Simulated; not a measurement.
Species: Pd. Configuration: [Kr] 4d10.

Calculated with a radial shooting solver on a logarithmic mesh with Libxc functionals: scalar-relativistic Kohn-Sham, r2SCAN, spin-unpolarised, spherical densities, finite nucleus; meta-GGA in the generalised Kohn-Sham scheme; Fermi nuclear charge, rms radius 4.5318 fm.

Energy parts (hartree):
total: -5046.49859
kinetic: 5234.50038
electron-nucleus: -12195.00057
Hartree: 2058.44931
exchange-correlation: -144.44771

Orbitals (lengths in bohr, moments of r in powers of bohr; <r^-3> diverges for s and p1/2):
orbital,occ.,eigenvalue (hartree),<r^-3>
1s,2,-889.8475,-
2s,2,-130.4113,-
2p,6,-116.8158,3505
3s,2,-23.71240,-
3p,6,-19.20570,620.4
3d,10,-12.06581,84.02
4s,2,-3.21690,-
4p,6,-1.93308,96.68
4d,10,-0.14781,6.776
5s,0,-0.10758,-

The highest occupied level is 4d at -4.022 eV. The electron density at the nucleus is 1.359e+05 e/bohr^3 (large components only).

The run behind this needed 0.15 s of wall time on one thread (processor not recorded).
